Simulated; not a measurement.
Reactions of C9H18O, SMILES `CC(C)CC(=O)CC(C)C`.

Program: an electronic-structure code. Geometries: PBE0-D4/def2-TZVP. ΔE: electronic, gas phase. CCSD(T)/CBS adds triple-zeta CCSD(T) − MP2 to the extrapolated MP2 energy (def2 sets, frozen cores). This one scheme is used for every species, atoms too. For atomizations the MP2-based limit and the directly extrapolated one differ by several kJ/mol either way, and by 10 to 25 for some Ge, Se and Sn compounds, so smaller differences from it don't rank the levels. DFT in def2-TZVPP. No spin–orbit coupling; open shells (•) take unrestricted orbitals. Spin–orbit coupling would lower the free atoms: a little for C, O. Elements past krypton have def2 core potentials. Bonds to Zr are less sure, by a few kJ/mol each and by 10 to 20 or more in all where they break to atoms, as the def2 sets lack core-valence functions. One conformer a species, not always the lowest.

```
                                                                                            reaction  ωB97X-V (kJ/mol)  HF/CBS(def2) (kJ/mol)
                                     `CC(C)CC(=O)CC(C)C` + `NB(O)F` → `CC(C)OB(N)F` + `CC(=O)CC(C)C`                17                      4
                                                   `CC(C)CC(=O)CC(C)C` + H₂ → `CC(=O)CC(C)C` + `CCC`               -57                    -91
                                             `CC(C)CC(=O)CC(C)C` + `BS` → `CC(C)BS` + `CC(=O)CC(C)C`               -30                    -36
                                         `CC(C)CC(=O)CC(C)C` + `CC=O` → `CC(=O)CC(=O)CC(C)C` + `CCC`               -21                    -24
`CC(C)CC(=O)CC(C)C` + `C[O][Zr]([NH2])([Cl])[O]C` → `C[O][Zr]([Cl])([NH]C(C)C)[O]C` + `CC(=O)CC(C)C`                18                     21
         `CC(C)CC(=O)CC(C)C` + `C[CH](C)[AlH][NH2]` → `C[CH](C)[Al]([NH2])[CH](C)C` + `CC(=O)CC(C)C`                -8                     -6
                                                             `CC(C)CC(=O)CC(C)C` → 9 C• + 18 H• + O•             11514                   8636
                                   `CC(C)CC(=O)CC(C)C` + `CC(C)=O` → `CC(=O)CC(=O)CC(C)C` + `CC(C)C`                 4                      5
                                               `CC(C)CC(=O)CC(C)C` + H₂O → `CC(C)CC(=O)O` + `CC(C)C`               -51                    -66
                                               `CC(C)CC(=O)CC(C)C` + CH₄ → `CC(=O)CC(C)C` + `CC(C)C`                 6                     -6
```

Question: Give the CCSD(T)/CBS values in the same order. (Estimate.)

Answer: the program gave: 26, -53, -30, -19, 17, -9, 11492, 4, -37, 8 kJ/mol.

Largest T1 diagnostic: 0.016, for `C[O][Zr]([NH2])([Cl])[O]C`.

Wall-clock times of runs on species here (2 to 28 atoms): PBE0-D4/def2-TZVPP single point (19 runs), 0.05 to 19 s each on 2 to 5 threads, plus one NVIDIA H100 GPU for 9 of the runs; wB97X-V/def2-TZVPP single point (19 runs), 0.15 to 23 s each on 2 to 5 threads, plus one NVIDIA H100 GPU for 9 of the runs; PBE0-D4/def2-TZVP relaxation (19 runs), 0.15 s to 3.8 min each on 2 to 5 threads, plus one NVIDIA H100 GPU for 9 of the runs; CCSD(T)/def2-TZVPP single point (19 runs), 0.1 s to 4.5 min each on 2 to 5 threads, plus one NVIDIA H100 GPU for 9 of the runs; PBE0-D4/def2-TZVP vibrational analysis (13 runs), 0.15 s to 4.4 min each on 2 to 4 threads, plus one NVIDIA H100 GPU for 3 of the runs. They ran on various AMD EPYC, Arm Neoverse and Intel Xeon processors (where recorded). Some hosts and some GPUs were shared, and the program was a development build.
